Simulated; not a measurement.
Harmonic frequencies (cm⁻¹) at PBE0-D4/def2-TZVP from the program: 36, 86, 182, 219, 231, 248, 272, 290, 306, 374, 388, 450, 470, 542, 562, 614, 652, 734, 852, 1027, 1064, 1094, 1100, 1129, 1149, 1166, 1191, 1244, 1260, 1272, 1296, 1338, 1361, 1404, 1410, 1435, 3087, 3099, 3111.

(1) Which molecule is it?
A. `F[C@@H]1[C@@H](F)C(F)(F)C(F)(F)[C@H]1F`
B. `FCc1ccccc1`
C. `FCC(F)(F)C(F)(F)C(F)(F)F`
D. `FCC(F)(C(F)(F)F)C(F)(F)F`

Results:

(1) A.

Wall times of runs on species here: PBE0-D4/def2-TZVP vibrational analysis (4 runs), 2.3 to 10 min each. They ran on 4 threads of AMD EPYC 7R13 or Arm Neoverse V1, plus one NVIDIA H100 GPU for 3 of the runs. Shared hosts and GPUs; development build.
